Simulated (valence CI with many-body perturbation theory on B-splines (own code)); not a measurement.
Results of a calculation; reference values are marked as such.
## Level structure of Mc109+

Method: configuration interaction combined with many-body perturbation theory (CI+MBPT): four valence electrons over a frozen Dirac-Fock core [He], radial functions for each j: 9 s, 9 p, 8 d, 6 f, 3 g, 1 h, with the one-electron correlation potential Σ1, the two-electron term Σ2, the three-electron term Σ3, Breit, model QED; selected CI, second order for the rest, scaled by the run's own slope (own B-spline code, finite nucleus).

No measured spectrum was set against this ion. As an estimate, large intervals hold to a few tenths of a per cent, small ones and those within an open d or f shell to about a per cent. The start configuration was taken from a lighter ion of the sequence.

Levels 1 to 35 of 35, with energies above the lowest level, (2s^2 2p1/2^2) J=0. "Leading %" is the weight of the configuration and term that name the level; weights of strongly mixed levels are sums over their largest components and can fall short, so below about 35 % the name and the second component can differ from the true leading terms, or belong to a minority configuration. In the jj column 3d3/2^4 stands for four electrons in 3d with j = 3/2.

```csv
No.,Configuration,Term,J,E (× 10³ cm⁻¹),Leading %,Second component,Leading jj,g
1,2s2.2p2,3P,0,0.00,67,33 % 2s2.2p2 1S,2s^2 2p1/2^2 (100 %),
2,2s2.2p2,3P,1,105460,100,,2s^2 2p1/2 2p3/2 (100 %),1.424
3,2s2.2p2,1D,2,105520,66,34 % 2s2.2p2 3P,2s^2 2p1/2 2p3/2 (100 %),1.061
4,2s.2p3,3P°,2,109560,50,23 % 2s.2p3 5S°,2s 2p1/2^2 2p3/2 (100 %),1.401
5,2s.2p3,1P°,1,110980,33,28 % 2s.2p3 3D°,2s 2p1/2^2 2p3/2 (100 %),1.085
6,2s2.2p2,3P,2,212250,66,33 % 2s2.2p2 1D,2s^2 2p3/2^2 (99 %),1.240
7,2s2.2p2,1S,0,213280,66,33 % 2s2.2p2 3P,2s^2 2p3/2^2 (99 %),
8,2s.2p3,5S°,2,214990,52,44 % 2s.2p3 3D°,2s 2p1/2 2p3/2^2 (100 %),1.497
9,2s.2p3,3D°,3,215240,100,,2s 2p1/2 2p3/2^2 (100 %),1.222
10,2s.2p3,3P°,0,216640,100,,2s 2p1/2 2p3/2^2 (100 %),
11,2s.2p3,1D°,2,216890,74,22 % 2s.2p3 3D°,2s 2p1/2 2p3/2^2 (100 %),0.977
12,2s.2p3,3S°,1,216930,38,31 % 2s.2p3 3D°,2s 2p1/2 2p3/2^2 (100 %),1.241
13,2s.2p3,3P°,1,216950,46,23 % 2s.2p3 1P°,2s 2p1/2 2p3/2^2 (100 %),1.214
14,2p4,3P,2,221290,66,33 % 2p4 1D,2p1/2^2 2p3/2^2 (99 %),1.243
15,2p4,1S,0,222320,66,33 % 2p4 3P,2p1/2^2 2p3/2^2 (99 %),
16,2s2.2p.3s,3P°,0,267320,100,,2s^2 2p1/2 3s (100 %),
17,2s2.2p.3s,3P°,1,267320,67,33 % 2s2.2p.3s 1P°,2s^2 2p1/2 3s (100 %),1.227
18,2s2.2p.3p,3D,1,268340,74,22 % 2s2.2p.3p 1P,2s^2 2p1/2 3p1/2 (100 %),0.559
19,2s2.2p.3p,3P,0,269420,65,32 % 2s2.2p.3p 1S,2s^2 2p1/2 3p1/2 (97 %),
20,2s.2p2.3s,5P,1,271200,38,33 % 2s.2p2.3s 3S,2s 2p1/2^2 3s (100 %),1.904
21,2s.2p2.3s,3P,0,272020,65,32 % 2s.2p2.3s 1S,2s 2p1/2^2 3s (97 %),
22,2s.2p2.3p,3P°,1,272420,33,19 % 2s.2p2.3p 5D°,2s 2p1/2^2 3p1/2 (100 %),1.236
23,2s.2p2.3p,3P°,0,272520,55,38 % 2s.2p2.3p 5D°,2s 2p1/2^2 3p1/2 (100 %),
24,2s2.2p.3p,3D,2,299920,50,33 % 2s2.2p.3p 1D,2s^2 2p1/2 3p3/2 (100 %),1.098
25,2s2.2p.3p,3P,1,299960,50,30 % 2s2.2p.3p 3S,2s^2 2p1/2 3p3/2 (100 %),1.488
26,2s2.2p.3d,3F°,2,300830,75,20 % 2s2.2p.3d 1D°,2s^2 2p1/2 3d3/2 (100 %),0.697
27,2s2.2p.3d,3D°,1,301030,50,33 % 2s2.2p.3d 1P°,2s^2 2p1/2 3d3/2 (100 %),0.821
28,2s.2p2.3p,3P°,2,303820,38,17 % 2s.2p2.3p 5P°,2s 2p1/2^2 3p3/2 (100 %),1.437
29,2s.2p2.3p,3D°,1,303970,28,22 % 2s.2p2.3p 1P°,2s 2p1/2^2 3p3/2 (100 %),1.148
30,2s.2p2.3d,3D,2,304750,30,16 % 2s.2p2.3d 3F,2s 2p1/2^2 3d3/2 (100 %),1.038
31,2s.2p2.3d,3D,1,304760,49,32 % 2s.2p2.3d 5F,2s 2p1/2^2 3d3/2 (100 %),0.481
32,2s2.2p.3d,3F°,3,307020,45,33 % 2s2.2p.3d 1F°,2s^2 2p1/2 3d5/2 (100 %),1.055
33,2s2.2p.3d,3P°,2,307020,48,36 % 2s2.2p.3d 3D°,2s^2 2p1/2 3d5/2 (100 %),1.272
34,2s.2p2.3d,3D,3,310800,40,15 % 2s.2p2.3d 5D,2s 2p1/2^2 3d5/2 (100 %),1.281
35,2s.2p2.3d,3D,2,311000,27,23 % 2s.2p2.3d 3F,2s 2p1/2^2 3d5/2 (100 %),1.043
```

Where two levels of one J and parity lie close, their mixing, g and order are uncertain.

The ionisation energy to 2s2.2p 2P°_1/2 of the next ion comes out as 56737 eV. All 35 levels together are meant to be complete up to 316950 × 10³ cm⁻¹.

Cost: the calculation behind this took 30 s on one thread of Arm Neoverse N1. The host was shared with other jobs.
